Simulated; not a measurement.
Problem. Neutral uranium, configuration [Rn] 5f3 6d1 7s2. Calculated with a radial shooting solver on a logarithmic mesh with Libxc functionals: scalar-relativistic Kohn-Sham, r2SCAN, spin-polarised, spherical densities, finite nucleus; open shells are filled with parallel spins first (spin-orbit coupling, left out, can overturn this in heavy ions); meta-GGA in the generalised Kohn-Sham scheme; Fermi nuclear charge, rms radius 5.8571 fm. Some entries of the table are withheld. Estimate them.

| orbital | occ. | eigenvalue (hartree) | <1/r> (bohr^-1) | r(max) (bohr) |
|---|---|---|---|---|
| 1s down | 1 | -4264.786 | 122.6 | 0.008129 |
| 1s up | 1 | -4264.786 | 122.6 | 0.008129 |
| 2s up | 1 | -798.7947 | 28.91 | 0.04830 |
| 2s down | 1 | -798.7943 | 28.91 | 0.04830 |
| 2p up | 3 | -663.9815 | 24.15 | 0.04127 |
| 2p down | 3 | -663.9812 | 24.15 | 0.04127 |
| 3s up | 1 | -202.2409 | 10.67 | 0.1366 |
| 3s down | 1 | -202.2275 | 10.67 | 0.1366 |
| 3p up | 3 | -164.6742 | 9.328 | 0.1394 |
| 3p down | 3 | -164.6603 | 9.328 | 0.1394 |
| 3d up | 5 | -131.8993 | 8.645 | 0.1141 |
| 3d down | 5 | -131.8886 | 8.645 | 0.1141 |
| 4s up | 1 | -51.85427 | 4.649 | 0.3044 |
| 4s down | 1 | -51.84721 | 4.648 | 0.3044 |
| 4p up | 3 | -39.53526 | 4.098 | 0.3251 |
| 4p down | 3 | -39.53042 | 4.097 | 0.3251 |
| 4d up | 5 | -27.04068 | 3.699 | 0.3283 |
| 4d down | 5 | -27.03483 | 3.698 | 0.3284 |
| 4f up | 7 | -13.82135 | 3.351 | 0.2861 |
| 4f down | 7 | -13.80954 | 3.351 | 0.2862 |
| 5s up | 1 | -11.57180 | 2.082 | 0.6348 |
| 5s down | 1 | -11.53031 | 2.088 | 0.6340 |
| 5p up | 3 | -7.78453 | 1.800 | 0.7043 |
| 5p down | 3 | -7.72560 | 1.806 | 0.7031 |
| 5d up | 5 | -3.73928 | 1.494 | 0.7964 |
| 5d down | 5 | -3.66225 | 1.500 | 0.7947 |
| 6s up | 1 | -1.82942 | 0.8925 | 1.354 |
| 6s down | 1 | -1.75225 | 0.8863 | 1.357 |
| 6p up | 3 | (1) | 0.7112 | 1.613 |
| 6p down | 3 | (2) | 0.7058 | 1.617 |
| 7s up | 1 | -0.16859 | 0.3138 | (3) |
| 5f up | 3 | -0.14706 | 0.9143 | 1.061 |
| 7s down | 1 | -0.14223 | 0.2886 | (4) |
| 6d up | 1 | -0.10084 | (5) | 2.368 |
| 5f down | 0 | -0.05996 | 0.9016 | 1.058 |
| 6d down | 0 | -0.05339 | (6) | 2.433 |

Solution. 
(1) 6p up eigenvalue (hartree): -0.90961
(2) 6p down eigenvalue (hartree): -0.84287
(3) 7s up r(max) (bohr): 3.460
(4) 7s down r(max) (bohr): 3.675
(5) 6d up <1/r> (bohr^-1): 0.4117
(6) 6d down <1/r> (bohr^-1): 0.3776

Time and hardware: the run behind this took 0.29 s of wall time on one thread (processor not recorded).
